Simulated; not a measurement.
Consider the redistribution: `N[BH][Al]([Cl])[Cl]` + `CC[Se][SiH3]` → `NB[Se][SiH3]` + `C[CH2][Al]([Cl])[Cl]`.

Program: an electronic-structure code. Geometries: PBE0-D4/def2-TZVP. ΔE: electronic, gas phase. CCSD(T)/CBS adds triple-zeta CCSD(T) − MP2 to the extrapolated MP2 energy (def2 sets, frozen cores). DFT in def2-TZVPP. B3LYP here is the variant with VWN-RPA as its local correlation; programs differ in this. For Se outer-core shells are correlated without core-valence functions, which leaves a few kJ/mol of doubt a bond. Scalar relativity is left out up to krypton. One conformer a species, not always the lowest.

`N[BH][Al]([Cl])[Cl]`:

```xyz
8

N    -0.172   -0.801   -1.267
B     0.188    0.417   -0.715
Al    0.087    0.569    1.393
Cl    0.554    2.239    2.571
Cl   -0.553   -1.140    2.456
H    -0.472   -1.594   -0.721
H    -0.161   -0.982   -2.259
H     0.529    1.293   -1.457
```

`CC[Se][SiH3]`:

Z-matrix (Å, degrees):
```
C
C 1 1.513
H 1 1.092 2 111.3
H 1 1.093 2 110.1 3 -119.7
H 1 1.092 2 111.3 3 120.6
Se 2 1.972 1 109.7 3 -60.3
H 2 1.090 1 111.4 3 -179.4
H 2 1.090 1 111.4 3 58.9
Si 6 2.265 2 96.7 1 179.4
H 9 1.484 6 106.6 2 -179.8
H 9 1.487 6 111.2 2 60.4
H 9 1.487 6 111.1 2 -60.1
```

`NB[Se][SiH3]`:

```xyz
10

N     0.052    1.641   -0.053
B     1.242    0.970    0.188
Se    1.437   -0.974    0.379
Si   -0.684   -1.649   -0.071
H     0.024    2.643   -0.133
H    -0.853    1.207   -0.124
H     2.258    1.585    0.302
H    -1.006   -1.521   -1.517
H    -1.672   -0.833    0.688
H    -0.798   -3.068    0.340
```

`C[CH2][Al]([Cl])[Cl]`:

Z-matrix (Å, degrees):
```
C
C 1 1.527
H 1 1.092 2 111.7
H 1 1.093 2 111.5 3 -120.2
H 1 1.092 2 111.7 3 119.5
Al 2 1.939 1 115.9 3 -60.0
H 2 1.097 1 110.9 3 62.2
H 2 1.097 1 110.9 3 177.9
Cl 6 2.091 2 121.4 1 179.7
Cl 6 2.092 2 121.8 1 -0.3
```

```csv
level,ΔE (kcal/mol),difference from CCSD(T)/CBS
ωB97X-V,-26.3,0.7
ωB97M-V,-27.5,-0.5
PBE,-25.1,1.9
PBE0,-26.3,0.7
B3LYP,-25.7,1.3
HF/def2-TZVPP,-26.8,0.2
CCSD/def2-TZVPP,-26.5,0.5
CCSD(T)/def2-TZVPP,-26.4,0.6
MP2/def2-QZVPP,-28.7,-1.7
HF/CBS(def2),-26.8,0.2
CCSD(T)/CBS,-27.0,0
```

Largest T1 diagnostic among the species: 0.012.

From PBE to PBE0 (25 % exact exchange), in def2-TZVPP and without D4, ΔE moves by −1.2 kcal/mol.

CCSD(T)/CBS has its own doubt, a few kJ/mol and more with outer-core shells, so smaller differences from it don't rank the levels.

Wall times of runs on species here (8 to 12 atoms): PBE0-D4/def2-TZVPP single point (4 runs), 3.3 to 4.8 s each; wB97X-V/def2-TZVPP single point (4 runs), 8 to 12 s each; wB97M-V/def2-TZVPP single point (4 runs), 11 to 17 s each; MP2/def2-QZVPP single point (4 runs), 21 to 29 s each; CCSD(T)/def2-TZVPP single point (4 runs), 91 s to 3.5 min each; PBE0-D4/def2-TZVP vibrational analysis (3 runs), 2.8 to 3.2 min each. They ran on 2 to 4 threads of various Arm Neoverse and Intel Xeon processors. The hosts were shared, and the program was a development build.
